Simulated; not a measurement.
Reactions of Cl3F2HSi2 (`F[Si](F)(Cl)[SiH](Cl)Cl`).

Gas-phase electronic energies from the program, PBE0-D4/def2-TZVP geometries. CCSD(T)/CBS adds triple-zeta CCSD(T) − MP2 to the extrapolated MP2 energy (def2 sets, frozen cores). This one scheme is used for every species. DFT in def2-TZVPP. For Ge outer-core shells are correlated without core-valence functions, which leaves a few kJ/mol of doubt a bond. Scalar relativity is left out up to krypton. Each species was taken in one conformer, which may not be the lowest.

| reaction | CCSD(T)/CBS(def2) (kJ/mol) |
| --- | --- |
| `F[Si](F)(Cl)[SiH](Cl)Cl` + `O[SiH2]S` → `O[SiH2]S[SiH](Cl)Cl` + `F[SiH](F)Cl` | -90 |
| `F[Si](F)(Cl)[SiH](Cl)Cl` + `S[SiH2]Cl` → `F[Si](F)(Cl)S[SiH2]Cl` + `Cl[SiH2]Cl` | ? |
| `F[Si](F)(Cl)[SiH](Cl)Cl` + `N[SiH](F)F` → `F[SiH](F)N[SiH](Cl)Cl` + `F[SiH](F)Cl` | -90 |
| `F[Si](F)(Cl)[SiH](Cl)Cl` + `C=C[SiH2]N` → `C=C[SiH2]N[SiH](Cl)Cl` + `F[SiH](F)Cl` | -101 |
| `F[Si](F)(Cl)[SiH](Cl)Cl` + HCl → `F[Si](F)(Cl)Cl` + `Cl[SiH2]Cl` | -108 |
| `F[Si](F)(Cl)[SiH](Cl)Cl` + `N[SiH3]` → `[SiH3]N[SiH](Cl)Cl` + `F[SiH](F)Cl` | -98 |
| `F[Si](F)(Cl)[SiH](Cl)Cl` + `[NH2][GeH2][Cl]` → `F[Si](F)(Cl)[NH][GeH2][Cl]` + `Cl[SiH2]Cl` | ? |
| `F[Si](F)(Cl)[SiH](Cl)Cl` + H₂ → `F[SiH](F)Cl` + `Cl[SiH2]Cl` | ? |
| `F[Si](F)(Cl)[SiH](Cl)Cl` + NH₃ → `N[SiH](Cl)Cl` + `F[SiH](F)Cl` | -84 |

Task: Fill in the missing values. (Best estimate.)

Result: the program gave: `F[Si](F)(Cl)[SiH](Cl)Cl` + `S[SiH2]Cl` → `F[Si](F)(Cl)S[SiH2]Cl` + `Cl[SiH2]Cl`: -75.8 kJ/mol; `F[Si](F)(Cl)[SiH](Cl)Cl` + `[NH2][GeH2][Cl]` → `F[Si](F)(Cl)[NH][GeH2][Cl]` + `Cl[SiH2]Cl`: -96.4 kJ/mol; `F[Si](F)(Cl)[SiH](Cl)Cl` + H₂ → `F[SiH](F)Cl` + `Cl[SiH2]Cl`: -36.5 kJ/mol.

Largest T1 diagnostic: 0.011, for `O[SiH2]S`.

Wall times of runs on species here (2 to 14 atoms): PBE0-D4/def2-TZVPP single point (20 runs), 0.05 to 8 s each on 2 to 4 threads, plus one NVIDIA H100 GPU for 6 of the runs; PBE0-D4/def2-TZVP vibrational analysis (14 runs), 0.15 s to 5.3 min each on 2 to 4 threads, plus one NVIDIA H100 GPU for one of the runs. They ran on various AMD EPYC and Arm Neoverse processors (where recorded). Some hosts and some GPUs were shared, so the times are rough. The program was a development build.
